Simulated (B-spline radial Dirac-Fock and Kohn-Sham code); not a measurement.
**Ionisation of each subshell: Pa⁸⁺**

System: Pa⁸⁺, configuration [Xe] 4f14 5d10 6s2 6p3; nuclear rms radius 5.6995 fm (A = 231).

Model: Dirac-Fock energy differences between relaxed states, corrected for Breit and QED terms. Program: a radial atomic solver. Correlation and solid-state effects are left out. Energies are counted from the vacuum level. Subshells whose hole state is unreliable or did not converge are left out.

All terms are in eV, carry their sign (relaxation lowers the binding energy) and add up to the binding energy; ⟨r⟩ is the mean radius of the orbital in the initial state.

| subshell | −ε (Koopmans) | relaxation | Gaunt | retardation | self-energy | vacuum polarisation | binding energy | ⟨r⟩ (bohr) |
| --- | --- | --- | --- | --- | --- | --- | --- | --- |
| K | 113516.3 | -99.52 | -511.16 | 49.27 | -326.48 | 80.28 | 112708.7 | 0.014 |
| L1 | 21384.6 | -57.95 | -61.65 | 4.75 | -52.92 | 12.51 | 21229.3 | 0.057 |
| L2 | 20589.0 | -63.78 | -104.25 | 10.08 | -4.31 | 1.39 | 20428.1 | 0.047 |
| L3 | 16959.4 | -57.84 | -66.46 | 15.72 | -4.79 | -0.38 | 16845.7 | 0.057 |
| M1 | 5539.2 | -30.97 | -12.04 | 0.91 | -12.42 | 2.92 | 5487.6 | 0.149 |
| M2 | 5178.7 | -32.61 | -20.50 | 1.63 | -1.31 | 0.35 | 5126.3 | 0.141 |
| M3 | 4336.1 | -29.33 | -12.58 | 3.15 | -1.25 | -0.12 | 4296.0 | 0.159 |
| M4 | 3766.2 | -32.98 | -9.10 | 0.88 | 0.82 | -0.14 | 3725.7 | 0.137 |
| M5 | 3595.6 | -31.92 | -6.34 | 0.96 | 0.39 | -0.13 | 3558.6 | 0.142 |
| N1 | 1523.6 | -12.29 | -2.69 | 0.20 | -3.27 | 0.77 | 1506.3 | 0.325 |
| N2 | 1360.6 | -12.56 | -4.70 | 0.36 | -0.27 | 0.08 | 1343.5 | 0.324 |
| N3 | 1139.3 | -10.80 | -2.58 | 0.74 | -0.25 | -0.04 | 1126.4 | 0.359 |
| N4 | 878.1 | -11.04 | -1.42 | 0.11 | 0.26 | -0.04 | 866.0 | 0.357 |
| N5 | 837.0 | -10.55 | -0.77 | 0.14 | 0.15 | -0.04 | 825.9 | 0.367 |
| N6 | 492.8 | -11.28 | 0.16 | -0.10 | 0.23 | -0.03 | 481.8 | 0.359 |
| N7 | 482.4 | -11.02 | 0.45 | -0.09 | 0.19 | -0.03 | 471.9 | 0.364 |
| O1 | 429.1 | -3.27 | -0.55 | 0.03 | -0.78 | 0.19 | 424.7 | 0.685 |
| O3 | 311.8 | -2.55 | -0.46 | 0.15 | -0.03 | -0.02 | 308.8 | 0.787 |
| O4 | 211.6 | -2.14 | -0.14 | 0.00 | 0.08 | -0.01 | 209.4 | 0.875 |
| O5 | 203.7 | -1.98 | -0.02 | 0.01 | 0.06 | -0.01 | 201.7 | 0.901 |
| P1 | 145.1 | -0.45 | -0.12 | 0.01 | -0.19 | 0.05 | 144.4 | 1.418 |
| P2,3 | 116.3 | -0.31 | -0.14 | 0.03 | 0.00 | 0.00 | ? | 1.662 |

Task: Which binding energy belongs in the row of P2,3?

Result: 115.9 eV, the sum of the terms in that row (to rounding).

For the deepest level, K (1s), the Breit terms make up -0.410 % of the binding energy, QED -0.218 % and orbital relaxation -0.088 %.

Going to the tabulated ground configuration of the next ion removes an electron from P2,3 (6p), computed at 115.9 eV. NIST lists 111 ± 2.2 eV as the ionisation energy of this species (theoretical), -4.90 eV from the computed value. Where a p, d or f shell is open in either ion the computed value averages over both j values and all terms, while the table refers to the lowest levels; that difference holds spin-orbit splitting (largest in heavy or highly charged ions), term energies where several electrons share open shells, and correlation, and it can reach 10 % or more.
